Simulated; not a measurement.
Reactions of CH7BGaN (`CB[NH][GaH2]`).

Calculated with an electronic-structure code (gas phase, PBE0-D4/def2-TZVP geometries, no zero-point term in ΔE). CCSD(T)/CBS adds triple-zeta CCSD(T) − MP2 to the extrapolated MP2 energy (def2 sets, frozen cores). This one scheme is used for every species. Triplets are unrestricted, without spin–orbit coupling. For Ga, Ge, Se outer-core shells are correlated without core-valence functions, which leaves a few kJ/mol of doubt a bond. Scalar relativity is left out up to krypton. One conformer a species, not always the lowest. Close contacts that the SMILES don't draw, and that count in the energies: Ga···O 2.28 Å in `O[SiH](F)[O][GaH2]`; Ga···O 2.21 Å in `OB[NH][GaH2]`.

```
                                                              reaction  CCSD/CBS(def2) (kJ/mol)
                                    `CB[NH][GaH2]` → `B[NH][GaH][CH3]`                        3
          `CB[NH][GaH2]` + `O[SiH](O)F` → `O[SiH](F)[O][GaH2]` + `CBN`                      -47
`CB[NH][GaH2]` + `F[SiH2]N[SiH3]` → `F[SiH2][N]([SiH3])[GaH2]` + `CBN`                      -22
                             `CB[NH][GaH2]` + H₂ → `B[NH][GaH2]` + CH₄                      -28
              `CB[NH][GaH2]` + `OC=[Se]` → `CBOC=[Se]` + `[NH2][GaH2]`                       -1
   `CB[NH][GaH2]` + `[CH3][GeH3]` → `C[BH][GeH2][CH3]` + `[NH2][GaH2]`                      137
 `CB[NH][GaH2]` + `[CH3][AlH][CH3]` → `[CH3][Al]([CH3])[GaH2]` + `CBN`                       21
               `CB[NH][GaH2]` + `N=C=C=O` → `CN=C=C=O` + `B[NH][GaH2]`                       57
                           `CB[NH][GaH2]` + H₂O → `OB[NH][GaH2]` + CH₄                     -114
                    `CB[NH][GaH2]` → `B[NH][GaH2]` + `[CH2]` (triplet)                      467
```

**Question.** Give the CCSD(T)/CBS values in the same order. (Estimate.)

**Answer.** The program gave: 2, -48, -24, -25, -1, 138, 21, 56, -114, 479 kJ/mol.

Largest T1 diagnostic: 0.019, for `N=C=C=O`.

Wall-clock times of runs on species here (2 to 13 atoms): PBE0-D4/def2-TZVP relaxation (22 runs), 0.15 s to 2.9 min each on 2 to 4 threads, plus one NVIDIA H100 GPU for 2 of the runs; PBE0-D4/def2-TZVP vibrational analysis (19 runs), 0.15 s to 2.4 min each on 2 to 4 threads, plus one NVIDIA H100 GPU for one of the runs. They ran on various AMD EPYC, Arm Neoverse and Intel Xeon processors (where recorded). Some hosts and some GPUs were shared, and the program was a development build.
